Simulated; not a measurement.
All-electron atom: Md4+ in [Rn] 5f11. Calculated with a radial shooting solver on a logarithmic mesh with Libxc functionals: Dirac Kohn-Sham, PBEsol, spin-unpolarised, spherical densities, finite nucleus; open shells are shared between the two j in proportion to 2j + 1; Fermi nuclear charge, rms radius 5.89 fm (estimated from 0.836 A^(1/3) + 0.57 fm). Some entries of the table are withheld. Estimate them.

| orbital | occ. | eigenvalue (eV) | <r> (bohr) | <1/r> (bohr^-1) |
|---|---|---|---|---|
| 1s1/2 | 2 | -145768.2 | 0.01182 | 146.3 |
| 2s1/2 | 2 | -28281.40 | 0.04867 | 37.88 |
| 2p1/2 | 2 | -27410.77 | 0.03878 | 37.98 |
| 2p3/2 | 4 | -21255.80 | 0.05031 | 25.41 |
| 3s1/2 | 2 | -7379.437 | 0.1274 | (1) |
| 3p1/2 | 2 | -6969.986 | 0.1188 | 13.55 |
| 3p3/2 | 4 | -5517.647 | 0.1395 | 10.20 |
| 3d3/2 | 4 | (2) | 0.1196 | 10.11 |
| 3d5/2 | 6 | (3) | 0.1255 | 9.508 |
| 4s1/2 | 2 | -2011.706 | (4) | 5.838 |
| 4p1/2 | 2 | (5) | 0.2713 | 5.737 |
| 4p3/2 | 4 | (6) | 0.3104 | 4.592 |
| 4d3/2 | 4 | -1120.194 | 0.3037 | 4.421 |
| 4d5/2 | 6 | -1050.262 | 0.3149 | 4.208 |
| 4f5/2 | 6 | -650.4553 | 0.2970 | 3.974 |
| 4f7/2 | 8 | -630.9067 | 0.3023 | 3.894 |
| 5s1/2 | 2 | -500.9471 | 0.5564 | 2.659 |
| 5p1/2 | 2 | -420.7699 | 0.5719 | 2.550 |
| 5p3/2 | 4 | -316.8142 | 0.6535 | 2.110 |
| 5d3/2 | 4 | -199.2393 | 0.7112 | (7) |
| 5d5/2 | 6 | -183.8318 | 0.7386 | (8) |
| 6s1/2 | 2 | -107.2589 | 1.203 | 1.126 |
| 6p1/2 | 2 | -82.3138 | 1.318 | 1.014 |
| 6p3/2 | 4 | -64.4751 | 1.546 | 0.8352 |
| 5f5/2 | 4.71429 | -53.7277 | (9) | 1.334 |
| 5f7/2 | 6.28571 | -51.3325 | (10) | 1.298 |

Answer. 
(1) 3s1/2 <1/r> (bohr^-1): 13.61
(2) 3d3/2 eigenvalue (eV): -4872.213
(3) 3d5/2 eigenvalue (eV): -4595.277
(4) 4s1/2 <r> (bohr): 0.2746
(5) 4p1/2 eigenvalue (eV): -1819.659
(6) 4p3/2 eigenvalue (eV): -1423.507
(7) 5d3/2 <1/r> (bohr^-1): 1.893
(8) 5d5/2 <1/r> (bohr^-1): 1.807
(9) 5f5/2 <r> (bohr): 0.9872
(10) 5f7/2 <r> (bohr): 1.013

Time and hardware: the run behind this needed 0.26 s of wall time on one thread (processor not recorded).
